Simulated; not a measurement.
Fe II, configuration [Ar] 3d5 4s1 4p1 (not the ground configuration). All-electron calculation, non-relativistic Kohn-Sham, BLYP, spin-polarised, spherical densities, point nucleus; open shells are filled with parallel spins first. Program: a radial shooting solver on a logarithmic mesh with Libxc functionals.

Normalised radial functions P(r) = r R(r), r in bohr:

r,3p up
0.00291,0.0016
0.00382,0.0028
0.005014,0.0047
0.006581,0.0079
0.008639,0.0132
0.01134,0.0220
0.01488,0.0362
0.01954,0.0587
0.02564,0.0935
0.03366,0.1453
0.04418,0.2187
0.05799,0.3154
0.07612,0.4299
0.09991,0.5424
0.1311,0.6131
0.1708,0.5857
0.2241,0.3991
0.2942,0.0289
0.3862,-0.4646
0.5069,-0.9251
0.6653,-1.1638
0.8733,-1.0871
1.146,-0.7792
1.505,-0.4254
1.975,-0.1707
2.592,-0.0471
3.402,-0.0081
4.466,-0.0007
5.862,0.0000
7.694,0.0000
10.1,0.0000

3p up: eigenvalue -77.367 eV, 1 radial node at r = 0.299 bohr, <r> = 0.848 bohr, 90 % of the charge inside 1.30 bohr.

Cost: the run behind this took 0.17 s (wall time) on one thread (processor not recorded).
